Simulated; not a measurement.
Results of a calculation; reference values are marked as such.
Ionisation ladder of neptunium, from Np I to Np XXII. Each ion is in the ground configuration listed by NIST, and IE = E(next ion) - E(this ion). Code: a radial shooting solver on a logarithmic mesh with Libxc functionals. Model: Dirac Kohn-Sham, BLYP, spin-unpolarised, spherical densities, finite nucleus; open shells fill j = l - 1/2 first; Fermi nuclear charge, rms radius 5.7436 fm.

species        configuration  IE, Delta-SCF (eV)  -e(HOMO) (eV)   HOMO  IE, NIST (eV)       kind  error (eV)
Np I        [Rn] 5f4 6d1 7s2               6.663          2.315  6d3/2          6.266       exp.      +0.398
Np II       [Rn] 5f4 6d1 7s1              10.435          8.042  6d3/2           11.5  semi-emp.      -1.065
Np III              [Rn] 5f5              20.457         14.252  5f5/2           19.7  semi-emp.      +0.757
Np IV               [Rn] 5f4              34.089         26.992  5f5/2           33.8  semi-emp.      +0.289
Np V                [Rn] 5f3              49.218         41.431  5f5/2             48     theory      +1.218
Np VI               [Rn] 5f2              65.580         57.209  5f5/2             65     theory      +0.580
Np VII              [Rn] 5f1              91.010         74.129  5f5/2             92     theory      -0.990
Np VIII         [Hg] 5f1 6p5              104.62         89.043  5f5/2            107     theory        -2.4
Np IX           [Hg] 5f1 6p4              118.57         104.44  5f5/2            121     theory        -2.4
Np X            [Hg] 5f1 6p3              132.84         120.28  5f5/2            136     theory        -3.2
Np XI           [Hg] 5f1 6p2              146.65         136.56  5f5/2            151     theory        -4.4
Np XII              [Hg] 6p2              180.75         172.55  6p1/2            179     theory        +1.8
Np XIII             [Hg] 6p1              197.35         189.00  6p1/2            196     theory        +1.3
Np XIV                  [Hg]              238.20         229.24  6s1/2            233     theory        +5.2
Np XV     [Xe] 4f14 5d10 6s1              256.34         247.20  6s1/2            252     theory        +4.3
Np XVI        [Xe] 4f14 5d10              355.94         342.60  5d5/2            355     theory        +0.9
Np XVII        [Xe] 4f14 5d9              382.94         369.36  5d5/2            382     theory        +0.9
Np XVIII       [Xe] 4f14 5d8              410.38         396.58  5d5/2            408     theory        +2.4
Np XIX         [Xe] 4f14 5d7              438.25         424.24  5d5/2            438     theory        +0.3
Np XX          [Xe] 4f14 5d6              466.55         452.33  5d5/2            466     theory        +0.5
Np XXI         [Xe] 4f14 5d5              495.25         480.83  5d5/2            495     theory        +0.2
Np XXII        [Xe] 4f14 5d4              536.22         521.30  5d3/2            535     theory        +1.2

Reference values: NIST Atomic Spectra Database (exp. = measured, semi-emp. = semi-empirical, theory = theoretical value adopted there). The ionisation energy per charge of the ion left behind rises most, in proportion, at Np III ([Rn] 5f5), from 5.217 to 6.819 eV. Against the entries that are not theoretical the mean signed error is +0.4 % and the largest -9.3 %. Spin polarisation and multiplet splitting are left out, so open shells lie too high by an amount that depends on their filling.

Beside tabulated values, note that spin-unpolarised runs miss the spin-polarisation part of the exchange energy of open shells.

Cost: 23 timed runs behind this took 0.17 to 0.23 s of wall time each (median 0.19 s), on one thread (processor not recorded).
